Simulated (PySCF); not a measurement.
Two species compared at the same levels of theory.

First species: C5H6NO2S (charge -1).
SMILES: `C/N=C/C(C(=O)O)=C/[S-]`

Second species: C5H6NO2S (charge -1).
SMILES: `C=N/C(=C\C(=O)[S-])OC`

Levels: wB97X-D/def2-SVPD for HOMO energy, LUMO energy, HOMO–LUMO gap, static isotropic polarisability and electronic spatial extent ⟨r²⟩ about the centre of nuclear charge; TDDFT wB97X-D/def2-SVPD for lowest singlet excitation; TDA wB97X-D/def2-SVPD for lowest triplet excitation (Tamm–Dancoff); GFN2-xTB for rotational constant A and rotational constant C. Geometries: GFN2-xTB. Each structure is a single optimised conformer of the isolated species, non-relativistic unless stated. Electronic properties by PySCF.

Dipoles, sizes and rotational constants follow the conformer. The torsions of the flexible species, by atom-mapped SMILES:
- `[CH3:1]/[N:2]=[CH:3]/[C:4](=[CH:5]/[S-:6])[C:7](=[O:8])[OH:9]`: N2–C3–C4–C5 0°, C3–C4–C7–O8 -2°, H–O9–C7–C4 180°
- `[CH2:1]=[N:2]/[C:3](=[CH:4]\[C:5](=[O:6])[S-:7])[O:8][CH3:9]`: C1–N2–C3–C4 -145°, C3–C4–C5–O6 -171°, N2–C3–O8–C9 170°

Values for the first species:

| Item | Value |
| --- | --- |
| HOMO energy | -3.13 eV |
| LUMO energy | 4.45 eV |
| HOMO–LUMO gap | 7.58 eV |
| Lowest singlet excitation | 2.70 eV |
| Lowest triplet excitation (Tamm–Dancoff) | 2.43 eV |
| Static isotropic polarisability | 126.7 au |
| Electronic spatial extent ⟨r²⟩ about the centre of nuclear charge | 1749 bohr² |
| Rotational constant A | 1.869 GHz |
| Rotational constant C | 0.624 GHz |

Task: Estimate the same properties for the second species, and the change in each.

Result: 
```json
{"property": "HOMO energy", "first": "-3.13 eV", "second": "-2.22 eV", "second less first": "+0.91 eV"}
{"property": "LUMO energy", "first": "4.45 eV", "second": "4.32 eV", "second less first": "-0.13 eV"}
{"property": "HOMO–LUMO gap", "first": "7.58 eV", "second": "6.54 eV", "second less first": "-1.04 eV"}
{"property": "lowest singlet excitation", "first": "2.70 eV", "second": "2.45 eV", "second less first": "-0.25 eV"}
{"property": "lowest triplet excitation (Tamm–Dancoff)", "first": "2.43 eV", "second": "1.40 eV", "second less first": "-1.03 eV"}
{"property": "static isotropic polarisability", "first": "126.7 au", "second": "127.2 au", "second less first": "+0.5 au"}
{"property": "electronic spatial extent ⟨r²⟩ about the centre of nuclear charge", "first": "1749 bohr²", "second": "1502 bohr²", "second less first": "-247 bohr²"}
{"property": "rotational constant A", "first": "1.869 GHz", "second": "2.113 GHz", "second less first": "+0.244 GHz"}
{"property": "rotational constant C", "first": "0.624 GHz", "second": "0.744 GHz", "second less first": "+0.120 GHz"}
```

On the first: The 8 singlets span 2.70 to 5.33 eV, and their oscillator strengths add up to 0.88. 1 of the 8 computed singlets lies in the visible range (750 to 380 nm, 1.65 to 3.26 eV), with an oscillator strength of 0.000.

On the second: 1 of the 8 computed singlets lies in the visible range (750 to 380 nm, 1.65 to 3.26 eV), with an oscillator strength of 0.051. The polarisability is 18.86 Å³ as a volume (1 au = 0.148185 Å³), or 1.67 au for each of the 76 electrons.

Of two timed runs behind this (TDDFT wB97X-D/def2-SVPD; inputs of 15 atoms), the shorter took 69 s of wall time and the longer 1.8 min, on one thread of Arm Neoverse N1 or Arm Neoverse V1. The hosts were shared, so the times are rough.
